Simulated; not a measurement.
## Nudged elastic band run: GeH$_{7}$P

Input file:

```yaml
crystal:
  periodic: [false, false, false]
  atoms:
    - { symbol: Ge, position_ang: [0.651276, -0.073982, -0.291309] }
    - { symbol: H, position_ang: [1.040285, -0.219812, 1.189724] }
    - { symbol: H, position_ang: [1.893332, 0.32003, -1.108102] }
    - { symbol: H, position_ang: [-0.421225, 1.019959, -0.42911] }
    - { symbol: H, position_ang: [0.095227, -1.41032, -0.809582] }
    - { symbol: P, position_ang: [-3.361201, 0.265681, 1.552848] }
    - { symbol: H, position_ang: [-2.971837, -0.692604, 0.566507] }
    - { symbol: H, position_ang: [-3.935256, -0.731221, 2.402326] }
    - { symbol: H, position_ang: [-2.0964, 0.210169, 2.216497] }
basis:
  gaussian: { orbitals: def2-SVP }
hamiltonian:
  xc: pbe0
neb:
  order_check: false
  images: 5
  f_tol: 0.03
  max_iterations: 60
  final_atoms:
    - { symbol: Ge, position_ang: [-0.60200833, -0.18564479, -0.65113149] }
    - { symbol: H, position_ang: [0.33245838, 0.38377927, 3.51339996] }
    - { symbol: H, position_ang: [0.73526504, -0.15329473, 0.10937509] }
    - { symbol: H, position_ang: [-0.66258195, 1.01328924, -1.61451689] }
    - { symbol: H, position_ang: [-0.69676414, -1.49279278, -1.46084514] }
    - { symbol: P, position_ang: [-2.32506816, 0.05846571, 0.89536432] }
    - { symbol: H, position_ang: [-3.35187631, -0.25999836, -0.04592179] }
    - { symbol: H, position_ang: [-2.22247611, -1.28589033, 1.36866736] }
    - { symbol: H, position_ang: [-0.31274742, 0.60998677, 3.17540758] }
  initial_path:
    images:
      - { positions_ang: [[0.651276, -0.073982, -0.291309], [1.040285, -0.219812, 1.189724], [1.893332, 0.32003, -1.108102], [-0.421225, 1.019959, -0.42911], [0.095227, -1.41032, -0.809582], [-3.361201, 0.265681, 1.552848], [-2.971837, -0.692604, 0.566507], [-3.935256, -0.731221, 2.402326], [-2.0964, 0.210169, 2.216497]] }
      - { positions_ang: [[0.43222952, -0.04425533, -0.19622825], [0.69721423, -0.15338889, 1.42432319], [1.74590993, 0.22366353, -0.91709205], [-0.52929337, 1.10879459, -0.45002867], [-0.18165864, -1.35443506, -0.71956823], [-3.05327526, 0.17375547, 1.31046934], [-3.05037398, -0.75616217, 0.3818961], [-3.44799409, -0.64164077, 2.32528904], [-1.71855733, 0.13156863, 2.13073852]] }
      - { positions_ang: [[0.21318304, -0.01452866, -0.1011475], [0.35414346, -0.08696578, 1.65892238], [1.59848786, 0.12729705, -0.72608209], [-0.63736174, 1.19763018, -0.47094734], [-0.45854428, -1.29855011, -0.62955446], [-2.74534952, 0.08182994, 1.06809068], [-3.12891096, -0.81972034, 0.19728521], [-2.96073219, -0.55206053, 2.24825207], [-1.34071467, 0.05296826, 2.04498005]] }
      - { positions_ang: [[-0.00586344, 0.01519801, -0.00606675], [0.01107269, -0.02054267, 1.89352157], [1.45106579, 0.03093058, -0.53507214], [-0.74543011, 1.28646576, -0.49186602], [-0.73542992, -1.24266517, -0.53954068], [-2.43742378, -0.01009559, 0.82571202], [-3.20744794, -0.88327852, 0.01267431], [-2.47347028, -0.4624803, 2.17121511], [-0.962872, -0.02563211, 1.95922157]] }
      - { positions_ang: [[-0.20457841, -0.05174959, -0.22108833], [0.11820126, 0.11423131, 2.43348103], [1.21246554, -0.03047786, -0.3202564], [-0.71781406, 1.19540692, -0.86608297], [-0.72254133, -1.32604104, -0.84664217], [-2.39997191, 0.01275818, 0.84892945], [-3.25559073, -0.67551846, -0.00685772], [-2.38980556, -0.73695031, 1.90369919], [-0.74616381, 0.18624085, 2.36461691]] }
      - { positions_ang: [[-0.40329337, -0.11869719, -0.43610991], [0.22532982, 0.24900529, 2.9734405], [0.97386529, -0.09188629, -0.10544066], [-0.690198, 1.10434808, -1.24029993], [-0.70965273, -1.40941691, -1.15374365], [-2.36252003, 0.03561194, 0.87214689], [-3.30373352, -0.46775841, -0.02638975], [-2.30614084, -1.01142032, 1.63618327], [-0.52945562, 0.39811381, 2.77001224]] }
      - { positions_ang: [[-0.60200833, -0.18564479, -0.65113149], [0.33245838, 0.38377927, 3.51339996], [0.73526504, -0.15329473, 0.10937509], [-0.66258195, 1.01328924, -1.61451689], [-0.69676414, -1.49279278, -1.46084514], [-2.32506816, 0.05846571, 0.89536432], [-3.35187631, -0.25999836, -0.04592179], [-2.22247611, -1.28589033, 1.36866736], [-0.31274742, 0.60998677, 3.17540758]] }
```

Launched with:

```bash
$ dft run input.yaml --threads 2 --pin off --max-ram 3072MiB --backend cpu --events-out ev --progress --plain --runs-dir out
```

Output, in part (warnings, iteration lines, the closing report on the highest movable image, with atoms numbered from 0):

```
NEB end point (image 0): max|allowed force component| = 2.652e-2 eV/Å (the criterion of neb.relax_end_points is 1.000e-2)
NEB end point (image 6): max|allowed force component| = 2.817e-2 eV/Å (the criterion of neb.relax_end_points is 1.000e-2)
NEB iter   1: max|band force component| = 4.636e0 eV/Å  barrier→ = 5.3500 eV  barrier← = 5.3094 eV  Δτ_max = 0.2000 Å  (158 SCF iters)
NEB iter   2: max|band force component| = 1.992e0 eV/Å  barrier→ = 4.1454 eV  barrier← = 4.1047 eV  Δτ_max = 0.2000 Å  (134 SCF iters)
NEB iter   3: max|band force component| = 1.412e0 eV/Å  barrier→ = 3.3742 eV  barrier← = 3.3335 eV  Δτ_max = 0.2000 Å  (119 SCF iters)
NEB iter   4: max|band force component| = 7.562e-1 eV/Å  barrier→ = 3.0043 eV  barrier← = 2.9637 eV  Δτ_max = 0.1159 Å  (116 SCF iters)
NEB iter   5: max|band force component| = 8.084e-1 eV/Å  barrier→ = 2.6926 eV  barrier← = 2.6520 eV  Δτ_max = 0.0579 Å  (110 SCF iters)
NEB iter   6: max|band force component| = 1.439e0 eV/Å  barrier→ = 2.6023 eV  barrier← = 2.5616 eV  CI = image 3  Δτ_max = 0.0580 Å  (108 SCF iters)
NEB iter   7: max|band force component| = 1.379e0 eV/Å  barrier→ = 2.7785 eV  barrier← = 2.7379 eV  CI = image 3  Δτ_max = 0.1173 Å  (107 SCF iters)
NEB iter   8: max|band force component| = 1.038e0 eV/Å  barrier→ = 3.0402 eV  barrier← = 2.9996 eV  CI = image 3  Δτ_max = 0.1962 Å  (112 SCF iters)
NEB iter   9: max|band force component| = 9.195e-1 eV/Å  barrier→ = 3.4885 eV  barrier← = 3.4479 eV  CI = image 3  Δτ_max = 0.1008 Å  (117 SCF iters)
NEB iter  10: max|band force component| = 8.256e-1 eV/Å  barrier→ = 3.4132 eV  barrier← = 3.3726 eV  CI = image 3  Δτ_max = 0.2000 Å  (111 SCF iters)
NEB iter  11: max|band force component| = 3.078e-1 eV/Å  barrier→ = 3.2942 eV  barrier← = 3.2535 eV  CI = image 3  Δτ_max = 0.1083 Å  (112 SCF iters)
NEB iter  12: max|band force component| = 3.710e-1 eV/Å  barrier→ = 3.2686 eV  barrier← = 3.2280 eV  CI = image 3  Δτ_max = 0.0543 Å  (110 SCF iters)
NEB iter  13: max|band force component| = 1.516e-1 eV/Å  barrier→ = 3.2608 eV  barrier← = 3.2201 eV  CI = image 3  Δτ_max = 0.0983 Å  (109 SCF iters)
NEB iter  14: max|band force component| = 2.106e-1 eV/Å  barrier→ = 3.2450 eV  barrier← = 3.2043 eV  CI = image 3  Δτ_max = 0.0492 Å  (106 SCF iters)
NEB iter  15: max|band force component| = 1.576e-1 eV/Å  barrier→ = 3.2362 eV  barrier← = 3.1955 eV  CI = image 3  Δτ_max = 0.0492 Å  (106 SCF iters)
NEB iter  16: max|band force component| = 9.946e-2 eV/Å  barrier→ = 3.2271 eV  barrier← = 3.1865 eV  CI = image 3  Δτ_max = 0.0493 Å  (106 SCF iters)
NEB iter  17: max|band force component| = 1.100e-1 eV/Å  barrier→ = 3.2184 eV  barrier← = 3.1777 eV  CI = image 3  Δτ_max = 0.0493 Å  (107 SCF iters)
NEB iter  18: max|band force component| = 1.033e-1 eV/Å  barrier→ = 3.2097 eV  barrier← = 3.1690 eV  CI = image 3  Δτ_max = 0.0493 Å  (108 SCF iters)
NEB iter  19: max|band force component| = 1.077e-1 eV/Å  barrier→ = 3.2015 eV  barrier← = 3.1608 eV  CI = image 3  Δτ_max = 0.0978 Å  (108 SCF iters)
NEB iter  20: max|band force component| = 1.241e-1 eV/Å  barrier→ = 3.1862 eV  barrier← = 3.1455 eV  CI = image 3  Δτ_max = 0.0975 Å  (108 SCF iters)
NEB iter  21: max|band force component| = 1.238e-1 eV/Å  barrier→ = 3.1729 eV  barrier← = 3.1322 eV  CI = image 3  Δτ_max = 0.1951 Å  (104 SCF iters)
NEB iter  22: max|band force component| = 1.201e-1 eV/Å  barrier→ = 3.1529 eV  barrier← = 3.1122 eV  CI = image 3  Δτ_max = 0.1952 Å  (117 SCF iters)
NEB iter  23: max|band force component| = 1.351e-1 eV/Å  barrier→ = 3.1421 eV  barrier← = 3.1014 eV  CI = image 3  Δτ_max = 0.0982 Å  (112 SCF iters)
NEB iter  24: max|band force component| = 1.199e-1 eV/Å  barrier→ = 3.1350 eV  barrier← = 3.0943 eV  CI = image 3  Δτ_max = 0.0982 Å  (105 SCF iters)
NEB iter  25: max|band force component| = 1.008e-1 eV/Å  barrier→ = 3.1312 eV  barrier← = 3.0906 eV  CI = image 3  Δτ_max = 0.0981 Å  (106 SCF iters)
NEB iter  26: max|band force component| = 6.903e-2 eV/Å  barrier→ = 3.1289 eV  barrier← = 3.0882 eV  CI = image 3  Δτ_max = 0.0981 Å  (104 SCF iters)
NEB iter  27: max|band force component| = 5.941e-2 eV/Å  barrier→ = 3.1279 eV  barrier← = 3.0872 eV  CI = image 3  Δτ_max = 0.0982 Å  (107 SCF iters)
NEB iter  28: max|band force component| = 4.612e-2 eV/Å  barrier→ = 3.1269 eV  barrier← = 3.0863 eV  CI = image 3  Δτ_max = 0.0982 Å  (105 SCF iters)
NEB iter  29: max|band force component| = 5.940e-2 eV/Å  barrier→ = 3.1262 eV  barrier← = 3.0855 eV  CI = image 3  Δτ_max = 0.0493 Å  (104 SCF iters)
NEB iter  30: max|band force component| = 5.860e-2 eV/Å  barrier→ = 3.1255 eV  barrier← = 3.0849 eV  CI = image 3  Δτ_max = 0.0493 Å  (105 SCF iters)
NEB iter  31: max|band force component| = 5.467e-2 eV/Å  barrier→ = 3.1253 eV  barrier← = 3.0846 eV  CI = image 3  Δτ_max = 0.0492 Å  (108 SCF iters)
NEB iter  32: max|band force component| = 7.462e-2 eV/Å  barrier→ = 3.1259 eV  barrier← = 3.0852 eV  CI = image 3  Δτ_max = 0.0247 Å  (108 SCF iters)
NEB iter  33: max|band force component| = 3.119e-2 eV/Å  barrier→ = 3.1246 eV  barrier← = 3.0840 eV  CI = image 3  Δτ_max = 0.0494 Å  (109 SCF iters)
NEB iter  34: max|band force component| = 2.049e-2 eV/Å  barrier→ = 3.1244 eV  barrier← = 3.0837 eV  CI = image 3  Δτ_max = 0.0000 Å  (223 SCF iters)
Total energy: -65896.10690948 eV, -2421.6372629380 hartree
Atom 0 at    -0.127215     0.134962    -0.077701 Å, force     0.004029     0.002014    -0.014594 eV/Å
Atom 1 at    -0.059768    -1.007114     1.351504 Å, force     0.010951    -0.001669     0.011289 eV/Å
Atom 2 at     1.372753     0.375763     0.284906 Å, force    -0.006809    -0.001451     0.005439 eV/Å
Atom 3 at    -0.669580     1.553207    -0.399373 Å, force     0.001366     0.005365    -0.002882 eV/Å
Atom 4 at    -0.289661    -0.922743    -1.167353 Å, force     0.000250    -0.001386    -0.003474 eV/Å
Atom 5 at    -2.770224    -0.119592     0.717151 Å, force     0.009871    -0.002665     0.007663 eV/Å
Atom 6 at    -2.881432    -1.338008     1.466006 Å, force    -0.001708     0.004377    -0.001743 eV/Å
Atom 7 at    -2.666407     0.690130     1.892426 Å, force    -0.005169    -0.000591     0.003764 eV/Å
Atom 8 at    -1.014266    -0.678706     1.222234 Å, force    -0.012780    -0.003994    -0.005463 eV/Å
Dipole moment:     0.409471    -0.024816     0.004317 e Å
```

It converged. A structure lower than the first end lies on the path between it and the top, so the climb from that side starts below the end, which may itself be a saddle point or a shallow side well. Neighbouring images differ by up to 3.1 eV, so the band resolves the path poorly. A vibrational analysis at the climbing image gives one clearly imaginary mode, 1679i cm⁻¹: a first-order saddle point. The orbitals stay closed-shell, which can raise the energy where a bond breaks towards radicals; this wasn't checked here.

Final band (atoms are numbered from 1 in the order of the input):

```
image  path coordinate (Å)  energy (eV)  Ge1–H2 (Å)  P6–H9 (Å)  Ge1–P6 (Å)
    0                 0.00         0.00        1.54       1.43        4.43
    1                 2.39        -0.01        1.54       1.43        4.62
    2                 4.78         0.01        1.54       1.43        3.98
    3                 7.17         3.12        1.83       1.91        2.77
    4                 9.94         0.06        3.85       3.53        2.33
    5                12.70         0.05        3.86       4.07        2.33
    6                15.47         0.04        4.31       3.09        2.33
```

Time of the run: 3.6 min on 2 threads of Arm Neoverse V2 (shared host), peak memory 0.19 GiB.
